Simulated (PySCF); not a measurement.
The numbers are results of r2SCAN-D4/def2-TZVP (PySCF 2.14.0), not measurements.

```python
import json, numpy as np
from pyscf import gto, dft
from fastk import lowrank_exchange
atoms = """
C     -1.054269    -0.142017     0.105495
Si     0.621422     0.485039    -0.412434
N      1.961129    -0.263869    -0.860273
H     -1.301135     0.227358     1.105699
H     -1.096589    -1.231672     0.111747
H     -1.823414     0.237295    -0.574590
H      0.684430     1.963573    -0.393028
H      2.008419    -1.275712    -0.902589
"""
def scf(charge, spin, dm0=None):
    mol = gto.M(atom=atoms, basis='def2-tzvp', ecp={}, charge=charge, spin=spin, verbose=4, max_memory=3780)
    mf = dft.KS(mol, xc='r2scan').density_fit(auxbasis="def2-universal-jkfit")
    mf.disp = 'd4'
    mf.grids.level = 4
    mf.conv_tol = 1e-8
    mf.max_cycle = 60
    mf.kernel(dm0)
    if not mf.converged:
        mf = mf.newton().run(mf.mo_coeff, mf.mo_occ).undo_soscf()
    return mf
mf = scf(0, 0)
lowrank_exchange(mf)  # same exchange matrices as the stock routine, built faster for response steps
e, occ = np.ravel(mf.mo_energy), np.ravel(mf.mo_occ)
ev = 27.211386245988
occupied, empty = np.sort(e[occ > 0]) * ev, np.sort(e[occ == 0]) * ev
print("highest occupied levels (eV):", np.round(occupied[-6:], 3))
print("lowest empty levels (eV):", np.round(empty[:6], 3))
res = dict(converged=bool(mf.converged), energy=mf.e_tot, dispersion=float(mf.get_dispersion()) if mf.do_disp() else 0.0, nlc=bool(mf.do_nlc()), nao=mf.mol.nao, cycles=mf.cycles,
           occupied=occupied[-8:].tolist(), empty=empty[:8].tolist(), dipole=mf.dip_moment().tolist(), s2=float(mf.spin_square()[0]),
           mulliken=mf.mulliken_pop(verbose=3)[1].tolist(), meta_lowdin=mf.mulliken_meta(verbose=3)[1].tolist())
mf.grids = dft.gen_grid.Grids(mf.mol).set(level=2).build()  # coarser grid for the response steps
for singlet, n in ((True, 6), (False, 3)):
    td = mf.TDA(); td.singlet = singlet; td.nstates = n; td.conv_tol = 1e-4; td.kernel(); td.analyze(verbose=3)
    res["singlets" if singlet else "triplets"] = dict(e=(td.e * ev).tolist(), converged=np.ravel(td.converged).tolist(), f=td.oscillator_strength().tolist() if singlet else None)
dm = mf.make_rdm1()
res["vertical"] = []
for charge, spin in [(1, 1)]:
    ion = scf(charge, spin, np.array([dm / 2, dm / 2]) if dm.ndim == 2 else dm.sum(0))
    res["vertical"].append(dict(charge=charge, spin=spin, energy=ion.e_tot, converged=bool(ion.converged), s2=float(ion.spin_square()[0]), homo=float(np.ravel(ion.mo_energy)[np.ravel(ion.mo_occ) > 0].max() * ev)))
json.dump(res, open("result.json", "w"))
```

Output (fastk is a local helper that only speeds up exchange builds; the second block of atomic charges is the meta-Löwdin one):

```
nuclear repulsion = 101.398738431545
number of shells = 55
number of NR pGTOs = 195
number of NR cGTOs = 129
basis = def2-tzvp
ecp = {}

******** <class 'pyscf.df.df_jk.DFRKS'> ********
method = DFRKS
initial guess = minao
damping factor = 0
level_shift factor = 0
DIIS = <class 'pyscf.scf.diis.CDIIS'>
diis_start_cycle = 1
diis_space = 8
diis_damp = 0
SCF conv_tol = 1e-08
SCF conv_tol_grad = None
SCF max_cycles = 60
direct_scf = False
XC library pyscf.dft.libxc version 7.1.2
    S. Lehtola, C. Steigemann, M. J. T. Oliveira, and M. A. L. Marques,  SoftwareX 7, 1–5 (2018)
XC functionals = r2scan
    J. W. Furness, A. D. Kaplan, J. Ning, J. P. Perdew, and J. Sun,  J. Phys. Chem. Lett. 11, 8208–8215 (2020)
    J. W. Furness, A. D. Kaplan, J. Ning, J. P. Perdew, and J. Sun,  J. Phys. Chem. Lett. 11, 9248–9248 (2020)
    J. W. Furness, A. D. Kaplan, J. Ning, J. P. Perdew, and J. Sun,  J. Phys. Chem. Lett. 11, 8208–8215 (2020)
    J. W. Furness, A. D. Kaplan, J. Ning, J. P. Perdew, and J. Sun,  J. Phys. Chem. Lett. 11, 9248–9248 (2020)
radial grids:
    Treutler-Ahlrichs [JCP 102, 346 (1995); DOI:10.1063/1.469408] (M4) radial grids

becke partition: Becke, JCP 88, 2547 (1988); DOI:10.1063/1.454033
grids dens level: 4
symmetrized grids: False
small_rho_cutoff = 0
Initial guess from minao.
tot grids = 163944
Calc dispersion correction with DFTD4.
Parameters: xc=r2scan, atm=True
init E= -385.272363131838
  HOMO = -0.337108400607004  LUMO = -0.100039617039712  gap/eV = 6.45097
cycle= 1 E= -385.156505261944  delta_E= 0.116  |g|= 0.758  |ddm|= 2.08
  HOMO = -0.0552008492592648  LUMO = 0.0325061816907063  gap/eV = 2.38663
cycle= 2 E= -384.159267475786  delta_E= 0.997  |g|= 1.88  |ddm|= 4.12
  HOMO = -0.238706740419048  LUMO = -0.0497022783544701  gap/eV = 5.14307
cycle= 3 E= -385.257870352006  delta_E= -1.1  |g|= 0.373  |ddm|= 3.92
  HOMO = -0.229946814634304  LUMO = -0.0594289580486347  gap/eV = 4.64003
cycle= 4 E= -385.298245503084  delta_E= -0.0404  |g|= 0.0947  |ddm|= 0.328
  HOMO = -0.224228526415692  LUMO = -0.0616077209866468  gap/eV = 4.42514
cycle= 5 E= -385.300200193576  delta_E= -0.00195  |g|= 0.0295  |ddm|= 0.0757
  HOMO = -0.225399917439765  LUMO = -0.060307087492248  gap/eV = 4.49240
cycle= 6 E= -385.300491627465  delta_E= -0.000291  |g|= 0.00811  |ddm|= 0.0282
  HOMO = -0.226504616427478  LUMO = -0.0610086606434592  gap/eV = 4.50337
cycle= 7 E= -385.300509662672  delta_E= -1.8e-05  |g|= 0.00145  |ddm|= 0.00779
  HOMO = -0.226496868582172  LUMO = -0.0609292269842285  gap/eV = 4.50533
cycle= 8 E= -385.300510089944  delta_E= -4.27e-07  |g|= 0.000423  |ddm|= 0.00133
  HOMO = -0.226550446263565  LUMO = -0.0609708173112153  gap/eV = 4.50565
cycle= 9 E= -385.300510133297  delta_E= -4.34e-08  |g|= 0.00011  |ddm|= 0.000357
  HOMO = -0.226555457643896  LUMO = -0.0609672280932294  gap/eV = 4.50589
cycle= 10 E= -385.30051013656  delta_E= -3.26e-09  |g|= 1.99e-05  |ddm|= 9.06e-05
  HOMO = -0.226559062874305  LUMO = -0.0609686584514506  gap/eV = 4.50594
Extra cycle  E= -385.300510136451  delta_E= 1.09e-10  |g|= 2.88e-05  |ddm|= 4.2e-05
converged SCF energy = -385.300510136451
highest occupied levels (eV): [-10.964 -10.903 -10.067  -8.789  -6.466  -6.165]
lowest empty levels (eV): [-1.659 -0.04   1.311  1.906  2.34   2.422]
Calc dispersion correction with DFTD4.
Parameters: xc=r2scan, atm=True
Dipole moment(X, Y, Z, Debye): -3.25583, -0.41820,  1.02644
 ** Mulliken atomic charges  **
charge of    0C =     -0.48178
charge of    1Si =      0.46325
charge of    2N =     -0.59315
charge of    3H =      0.14016
charge of    4H =      0.13968
charge of    5H =      0.14038
charge of    6H =     -0.01526
charge of    7H =      0.20671
 ** Mulliken atomic charges  **
charge of    0C =     -0.64269
charge of    1Si =      0.81013
charge of    2N =     -0.73603
charge of    3H =      0.14824
charge of    4H =      0.14544
charge of    5H =      0.14848
charge of    6H =     -0.10383
charge of    7H =      0.23026
tot grids = 60992

******** <class 'pyscf.tdscf.rks.TDA'> for <class 'pyscf.df.df_jk.DFRKS'> ********
nstates = 6 singlet
deg_eia_thresh = 1.000e-03
wfnsym = None
conv_tol = 0.0001
eigh lindep = 1e-12
eigh level_shift = 0
eigh max_cycle = 100

Excitation energies (eV)
[4.64489299 5.80371743 6.61494277 6.96348082 7.19139511 7.48580636]

** Singlet excitation energies and oscillator strengths **
Excited State   1:      4.64489 eV    266.93 nm  f=0.0023
Excited State   2:      5.80372 eV    213.63 nm  f=0.0437
Excited State   3:      6.61494 eV    187.43 nm  f=0.0838
Excited State   4:      6.96348 eV    178.05 nm  f=0.2811
Excited State   5:      7.19140 eV    172.41 nm  f=0.0020
Excited State   6:      7.48581 eV    165.63 nm  f=0.0115

******** <class 'pyscf.tdscf.rks.TDA'> for <class 'pyscf.df.df_jk.DFRKS'> ********
nstates = 3 triplet
deg_eia_thresh = 1.000e-03
wfnsym = None
conv_tol = 0.0001
eigh lindep = 1e-12
eigh level_shift = 0
eigh max_cycle = 100

Excitation energies (eV)
[3.44438108 3.9892765  5.58893339]

** Triplet excitation energies and oscillator strengths **
Excited State   1:      3.44438 eV    359.96 nm  f=0.0000
Excited State   2:      3.98928 eV    310.79 nm  f=0.0000
Excited State   3:      5.58893 eV    221.84 nm  f=0.0000

nuclear repulsion = 101.398738431545
number of shells = 55
number of NR pGTOs = 195
number of NR cGTOs = 129
basis = def2-tzvp
ecp = {}

******** <class 'pyscf.df.df_jk.DFUKS'> ********
method = DFUKS
initial guess = minao
damping factor = 0
level_shift factor = 0
DIIS = <class 'pyscf.scf.diis.CDIIS'>
diis_start_cycle = 1
diis_space = 8
diis_damp = 0
SCF conv_tol = 1e-08
SCF conv_tol_grad = None
SCF max_cycles = 60
direct_scf = False
number electrons alpha = 16  beta = 15
XC library pyscf.dft.libxc version 7.1.2
    S. Lehtola, C. Steigemann, M. J. T. Oliveira, and M. A. L. Marques,  SoftwareX 7, 1–5 (2018)
XC functionals = r2scan
    J. W. Furness, A. D. Kaplan, J. Ning, J. P. Perdew, and J. Sun,  J. Phys. Chem. Lett. 11, 8208–8215 (2020)
    J. W. Furness, A. D. Kaplan, J. Ning, J. P. Perdew, and J. Sun,  J. Phys. Chem. Lett. 11, 9248–9248 (2020)
    J. W. Furness, A. D. Kaplan, J. Ning, J. P. Perdew, and J. Sun,  J. Phys. Chem. Lett. 11, 8208–8215 (2020)
    J. W. Furness, A. D. Kaplan, J. Ning, J. P. Perdew, and J. Sun,  J. Phys. Chem. Lett. 11, 9248–9248 (2020)
radial grids:
    Treutler-Ahlrichs [JCP 102, 346 (1995); DOI:10.1063/1.469408] (M4) radial grids

becke partition: Becke, JCP 88, 2547 (1988); DOI:10.1063/1.454033
grids dens level: 4
symmetrized grids: False
small_rho_cutoff = 0
tot grids = 163944
Calc dispersion correction with DFTD4.
Parameters: xc=r2scan, atm=True
init E= -385.300279212965
  alpha nocc = 16  HOMO = -0.226551166899691  LUMO = -0.0609659862775978
  beta  nocc = 15  HOMO = -0.237616410478639  LUMO = -0.226551166899692

WARN: HOMO -0.226551166899691 >= LUMO -0.226551166899692

cycle= 1 E= -384.865507837685  delta_E= 0.435  |g|= 0.381  |ddm|= 0.539
  alpha nocc = 16  HOMO = -0.545558653690083  LUMO = -0.341402303184147
  beta  nocc = 15  HOMO = -0.588347760670732  LUMO = -0.53668682675249
  HOMO = -0.54555865369  LUMO = -0.536686826752  gap/eV = 0.24141
cycle= 2 E= -384.252888260381  delta_E= 0.613  |g|= 1.12  |ddm|= 0.878
  alpha nocc = 16  HOMO = -0.544844900840242  LUMO = -0.319835077835045
  beta  nocc = 15  HOMO = -0.532513694092028  LUMO = -0.486571057818807
  HOMO = -0.532513694092  LUMO = -0.486571057819  gap/eV = 1.25016
cycle= 3 E= -384.950423485453  delta_E= -0.698  |g|= 0.124  |ddm|= 0.688
  alpha nocc = 16  HOMO = -0.528089455656945  LUMO = -0.292755397270405
  beta  nocc = 15  HOMO = -0.512851912920092  LUMO = -0.455007418588664
  HOMO = -0.51285191292  LUMO = -0.455007418589  gap/eV = 1.57403
cycle= 4 E= -384.956320646939  delta_E= -0.0059  |g|= 0.0664  |ddm|= 0.119
  alpha nocc = 16  HOMO = -0.524668129546293  LUMO = -0.292469675989274
  beta  nocc = 15  HOMO = -0.508163574468718  LUMO = -0.447973135473188
  HOMO = -0.508163574469  LUMO = -0.447973135473  gap/eV = 1.63787
cycle= 5 E= -384.95882551069  delta_E= -0.0025  |g|= 0.0236  |ddm|= 0.063
  alpha nocc = 16  HOMO = -0.528455182960738  LUMO = -0.295114279702346
  beta  nocc = 15  HOMO = -0.510804539875881  LUMO = -0.446989003892352
  HOMO = -0.510804539876  LUMO = -0.446989003892  gap/eV = 1.73651
cycle= 6 E= -384.959144139296  delta_E= -0.000319  |g|= 0.0101  |ddm|= 0.0223
  alpha nocc = 16  HOMO = -0.529551428330712  LUMO = -0.294677584577673
  beta  nocc = 15  HOMO = -0.510825145342626  LUMO = -0.446065346008858
  HOMO = -0.510825145343  LUMO = -0.446065346009  gap/eV = 1.76220
cycle= 7 E= -384.959208815885  delta_E= -6.47e-05  |g|= 0.00266  |ddm|= 0.00887
  alpha nocc = 16  HOMO = -0.530456109044139  LUMO = -0.294967879240488
  beta  nocc = 15  HOMO = -0.511102006275811  LUMO = -0.446099150426001
  HOMO = -0.511102006276  LUMO = -0.446099150426  gap/eV = 1.76882
cycle= 8 E= -384.95921701591  delta_E= -8.2e-06  |g|= 0.000831  |ddm|= 0.00384
  alpha nocc = 16  HOMO = -0.530652110046555  LUMO = -0.295066498445522
  beta  nocc = 15  HOMO = -0.510972075088794  LUMO = -0.44608467106838
  HOMO = -0.510972075089  LUMO = -0.446084671068  gap/eV = 1.76568
cycle= 9 E= -384.959218316642  delta_E= -1.3e-06  |g|= 0.000348  |ddm|= 0.00174
  alpha nocc = 16  HOMO = -0.530694929176423  LUMO = -0.295063277997556
  beta  nocc = 15  HOMO = -0.510903347200475  LUMO = -0.446039862033299
  HOMO = -0.5109033472  LUMO = -0.446039862033  gap/eV = 1.76503
cycle= 10 E= -384.959218485314  delta_E= -1.69e-07  |g|= 0.000167  |ddm|= 0.000583
  alpha nocc = 16  HOMO = -0.530742722269431  LUMO = -0.2951003760367
  beta  nocc = 15  HOMO = -0.510879681059198  LUMO = -0.446045738822715
  HOMO = -0.510879681059  LUMO = -0.446045738823  gap/eV = 1.76422
cycle= 11 E= -384.959218527647  delta_E= -4.23e-08  |g|= 3.6e-05  |ddm|= 0.000354
  alpha nocc = 16  HOMO = -0.530753196899497  LUMO = -0.295106238750634
  beta  nocc = 15  HOMO = -0.510879068824277  LUMO = -0.446045625320838
  HOMO = -0.510879068824  LUMO = -0.446045625321  gap/eV = 1.76421
cycle= 12 E= -384.959218529471  delta_E= -1.82e-09  |g|= 1.99e-05  |ddm|= 7e-05
  alpha nocc = 16  HOMO = -0.530744924105551  LUMO = -0.295107358330704
  beta  nocc = 15  HOMO = -0.510870263868352  LUMO = -0.446038984491192
  HOMO = -0.510870263868  LUMO = -0.446038984491  gap/eV = 1.76415
Extra cycle  E= -384.959218529335  delta_E= 1.37e-10  |g|= 3.35e-05  |ddm|= 4.13e-05
converged SCF energy = -384.959218529335  <S^2> = 0.76298375  2S+1 = 2.0129419
```

Cost: roughly 6 core-minutes.
